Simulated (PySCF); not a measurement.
Compound: [Zr(CO)6]2-, C₆O₆Zr (charge -2 and singlet state).
Geometry (PBE0-D3(BJ)/def2-SVP, Å), atoms numbered from 1 in this order:
```
atom  x, y, z in Å
Zr1    0.0076   -0.0041    0.0008
C2    -0.0094   -0.0049    2.2274
O3    -0.0292   -0.0048    3.3989
C4    -0.0115   -0.0007   -2.2271
O5    -0.0246    0.0052   -3.3985
C6     2.2362   -0.0045    0.0047
O7     3.4076   -0.0095    0.0090
C8    -2.2198   -0.0064    0.0101
O9    -3.3913   -0.0056    0.0166
C10    0.0116    2.2242   -0.0005
O11    0.0145    3.3955   -0.0003
C12    0.0172   -2.2325   -0.0058
O13    0.0219   -3.4041   -0.0133
```

Mulliken charges (e) from the PBE0/pcSseg-1 (def2-TZVP on Zr) density (PySCF), one withheld:

```
atom            bonded to   charge
 Zr1  C2 C4 C6 C8 C10 C12        ?
  C2               Zr1 O3  +0.0671
  O3                   C2  -0.3724
  C4               Zr1 O5  +0.0665
  O5                   C4  -0.3719
  C6               Zr1 O7  +0.0656
  O7                   C6  -0.3718
  C8               Zr1 O9  +0.0680
  O9                   C8  -0.3722
 C10              Zr1 O11  +0.0668
 O11                  C10  -0.3718
 C12              Zr1 O13  +0.0667
 O13                  C12  -0.3721
```

(1) What is the charge on Zr1?

(2) Across which bond do the charges differ most?

(3) Take the bonds between elements whose Pauling electronegativities differ by more than 0.25. In how many does the more electronegative atom carry the lower charge?

(4) How much positive and how much negative charge does this set hold in all?

Results:

(1) The charges add up to the total charge, -2. The others sum to -1.8315, which leaves -0.1685 e for Zr1 (zirconium bonded to 6 C); the computed value is -0.1684, the difference coming from rounding.

(2) C8–O9: +0.0680 on C8 against -0.3722 on O9, a difference of 0.4402 e (C2–O3, C12–O13, C10–O11 and C4–O5 within 0.003 e of it). The lower charge is on the more electronegative element of the two (Pauling values: O 3.44, C 2.55).

(3) In 6 of 12; it doesn't in Zr1–C2, Zr1–C4, Zr1–C6, Zr1–C8, Zr1–C10 and Zr1–C12.

(4) +0.4007 e on 6 atoms and -2.4006 e on 7.

The Mulliken scheme gives each basis function's population to the atom it is centred on and halves the overlap population of two atoms between them. Whether so highly charged an anion holds all its electrons in the gas phase wasn't checked; a finite basis holds them in any case. No counter-ion or solvent screens the charge of this multiply charged ion. Atoms past krypton carry effective core potentials; spin–orbit coupling is left out. The pcSseg-1 basis has no diffuse functions, a weakness for an anion. The HOMO energy is positive at this level (+3.44 eV), so the outermost electrons may be held by the finite basis alone.

Run time: the PBE0/pcSseg-1 Zr:def2-TZVP NMR shielding run behind this (13 atoms in its input) needed 2 min of wall time on one thread of AMD EPYC, with a peak memory of 1.5 GiB. The host was shared with other jobs.
